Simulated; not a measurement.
Ideal-gas functions of CH₄FOSn (`C[O][SnH][F]`) radical at 800 K and 1 bar, from a frequency run at PBE0-D4/def2-TZVP.

Molar mass 169.75 g/mol, point group C1 (symmetry number 1), electronic degeneracy 2, moments of inertia 74.96, 169.43, 232.71 u Å². Harmonic wavenumbers (cm⁻¹, unscaled): 76, 98, 149, 236, 472, 491, 543, 590, 1104, 1171, 1187, 1469, 1489, 1496, 1730, 3009, 3076, 3094.

Use S(trans) = R[1.5 ln M + 2.5 ln T − 1.1517]; rotational temperatures θ = 24.2544 K / I; S(rot) = R[ln(√π/σ · √(T³/θAθBθC)) + 1.5]; for each mode x = 1.438777 ν̃/T, S = R[x/(eˣ − 1) − ln(1 − e⁻ˣ)] and H = RT x/(eˣ − 1); 1 cm⁻¹ = 0.0119627 kJ/mol; R = 8.31446 J/(mol·K).

Question: By hand: the entropy, in J/(mol·K).

Answer: Translation 193.4. Rotation: θ = 0.3236, 0.1432, 0.1042 K, giving 122.8. Vibration, mode by mode: 24.87, 22.76, 19.29, 15.50, 9.92, 9.61, 8.83, 8.20, 3.86, 3.51, 3.43, 2.30, 2.23, 2.21, 1.58, 0.24, 0.22, 0.21, in all 138.8. Electronic 5.8. Sum 460.8 J/(mol·K).

Question: By hand: H − E and G − E in kJ/mol, counted from the electronic energy.

Answer: Zero-point energy ½ × 21480 × 0.0119627 = 128.5; thermal vibration 50.8; translation, rotation and pV give 4 RT = 26.6. H − E = 205.9 kJ/mol, and G − E = 205.9 − 800 × 460.8/1000 = -162.7 kJ/mol.

Vibration gives 30 % of the entropy, 66.9 J/(mol·K) of it from the modes under 150 cm⁻¹: soft modes count most, and the harmonic formula is weakest for them. The sum counts one conformer and one mirror image; others add a mixing term.

Wall-clock times of runs on this molecule (8 atoms): PBE0-D4/def2-TZVP relaxation, 41 s; PBE0-D4/def2-TZVP vibrational analysis, 91 s. They ran on 4 threads of Arm Neoverse V2. The hosts were shared with other jobs. The program was a development build.
